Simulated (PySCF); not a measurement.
Mt⁹⁶⁺: fine-structure interval

Mt⁹⁶⁺ [Ne] 3s2 3p1 [3p1/2^1, M_J = 1/2] → Mt⁹⁶⁺ [Ne] 3s2 3p1 [3p3/2^1, M_J = 3/2], as a difference of total energies. Computed with PySCF 2.14 in an even-tempered Gaussian basis (17 s from 47 bohr⁻², ratio 2.4; 15 p from 62 bohr⁻², ratio 2.4; 4 d from 200 bohr⁻², ratio 2.6; 4 f from 300 bohr⁻², ratio 2.6), with the two-component X2C-1e Hamiltonian. Correlated levels: 1s2 frozen; the 48 highest virtual spinors dropped. "Screened" scales the spin-orbit matrix elements by Boettger's factors to mimic the two-electron term; Breit and QED terms are absent.

```json
{"method": "GHF (screened spin-orbit)", "fine-structure interval (cm⁻¹)": "21056000"}
{"method": "GMP2 (screened spin-orbit)", "fine-structure interval (cm⁻¹)": "21043000"}
{"method": "GHF (bare spin-orbit)", "fine-structure interval (cm⁻¹)": "21594000"}
```
